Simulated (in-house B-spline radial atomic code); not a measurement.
**RPA and G0W0 on CAM-B3LYP: the lawrencium ion Lr²⁺**

Configuration [Rn] 5f14 7s1, highest spin, mean-field start CAM-B3LYP. Computed with a B-spline radial code for spherical atoms: all electrons, scalar-relativistic (spin-free one-electron X2C), finite nucleus, each spin shell either full or empty, empty states to l = 9 with an (l + 1/2)⁻⁴ tail; G0W0 by contour deformation at full frequency.

Without the two-electron picture change, the correlation of inner shells comes somewhat too large for so heavy an element.

RPA overbinds a lone outer s electron by self-correlation, and G0W0 tends to as well.

Command:
```bash
python run_gw.py task.json out
```
Settings (radii: box in bohr, nucleus in fm):
```
Z                        103
electrons                101
configuration            [Rn] 5f14 7s1
hamiltonian              x2c
method                   camb3lyp
lmax                     9
rms_radius               5.94651
spin_polarised           True
box_radius               17.55
intervals                68
ion_configuration        [Rn] 5f14
```

Cost of the run: 38 s on 1 thread of Arm Neoverse N1, on a shared host.

Energies (hartree):

| term | value |
| --- | --- |
| mean-field total | -37555.89398 |
| Hartree-Fock functional on these orbitals | -37542.83622 |
| direct second order | -11.185 |
| second-order exchange | 2.6823 |
| SOSEX correction | 2.5118 |

Q: What is the RPA correlation energy, and what remains with SOSEX?

A: RPA gives -9.7173 hartree (-2.62 eV per electron); RPA + SOSEX gives -7.2055, and the second-order doubles -8.5027 hartree (no singles). SOSEX takes back 26 % of the RPA value.

Quasi-particle levels (eV):

```
  level  occupied  mean field  Σx - vxc     Σc  QP weight     G0W0
  7s up       yes     -20.517     -0.19      ?          ?        ?
5f down       yes      -31.88     -6.02   1.61      0.901   -36.29
  5f up       yes      -31.93     -6.02   1.63      0.872   -36.32
7s down        no     -16.002      3.29  -1.87      0.944  -14.581
```

G0W0 = mean field + (Σx - vxc) + Σc, with Σc (partial-wave tail included) taken at the quasi-particle energy. Only the outer levels were computed. Levels of low weight are left out.

Q: Where does G0W0 put 7s up?

A: At -22.143 eV, with Σc = -1.44 eV and a quasi-particle weight of 0.965. The tabulated removal energy is 21.8 ± 0.04 eV (NIST, tabulated theory); the calculation leaves out spin-orbit coupling, Breit and QED terms, and what these don't explain is the method's own error.

Q: What does it cost to remove one electron (to [Rn] 5f14) by differences of total energies, each species on its own start (correlation terms add to the Hartree-Fock functional)?

A: CAM-B3LYP 21.984 eV, Hartree-Fock functional 20.463 eV, + RPA 21.905 eV, + RPA + SOSEX 21.484 eV, + second order 22.501 eV. Tabulated: 21.8 ± 0.04 eV (NIST, tabulated theory); the calculation leaves out spin-orbit coupling, Breit and QED terms, and what these don't explain is the method's own error.
